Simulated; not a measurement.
All-electron atom: the fermium ion Fm92+ in [He] 2s2 2p4. Calculated with a radial shooting solver on a logarithmic mesh with Libxc functionals: scalar-relativistic Kohn-Sham, r2SCAN, spin-unpolarised, spherical densities, finite nucleus; meta-GGA in the generalised Kohn-Sham scheme; Fermi nuclear charge, rms radius 5.89 fm (estimated from 0.836 A^(1/3) + 0.57 fm).

Radial electron density D(r) = 4 pi r^2 rho(r):

```
   r/bohr * D(r) (the largest magnitude, 142, reaches the edge; | marks zero)
0.0006217 |      *
0.0006898 |       *
0.0007654 |        *
0.0008493 |          *
0.0009499 |           *
 0.001054 |             *
  0.00117 |               *
 0.001298 |                *
 0.001452 |                   *
 0.001611 |                     *
 0.001787 |                        *
 0.001983 |                          *
 0.002218 |                             *
 0.002461 |                                *
 0.002731 |                                   *
  0.00303 |                                      *
 0.003389 |                                         *
 0.003761 |                                            *
 0.004173 |                                               *
  0.00463 |                                                 *
 0.005179 |                                                    *
 0.005747 |                                                     *
 0.006377 |                                                      *
 0.007075 |                                                      *
 0.007914 |                                                     *
 0.008781 |                                                    *
 0.009744 |                                                  *
  0.01081 |                                               *
  0.01209 |                                            *
  0.01342 |                                         *
  0.01489 |                                       *
  0.01652 |                                     *
  0.01848 |                                    *
   0.0205 |                                    *
  0.02275 |                                     *
  0.02525 |                                       *
  0.02824 |                                          *
  0.03133 |                                             *
  0.03477 |                                               *
  0.03858 |                                               *
  0.04315 |                                             *
  0.04788 |                                          *
  0.05312 |                                    *
  0.05895 |                              *
  0.06593 |                      *
  0.07316 |                *
  0.08118 |          *
  0.09007 |      *
   0.1007 |  *
   0.1118 | *
    0.124 |*
   0.1376 *
    0.154 *
   0.1708 *
   0.1895 *
   0.2103 *
   0.2352 *
```

D(r) has 2 maxima, at r = 0.00685, 0.0374 bohr, and minima at 0.0192 bohr, inside which lie 2.08 electrons.

Run time: the run behind this took 0.04 s of wall time on one thread of Arm Neoverse V2. The host was shared with other jobs.
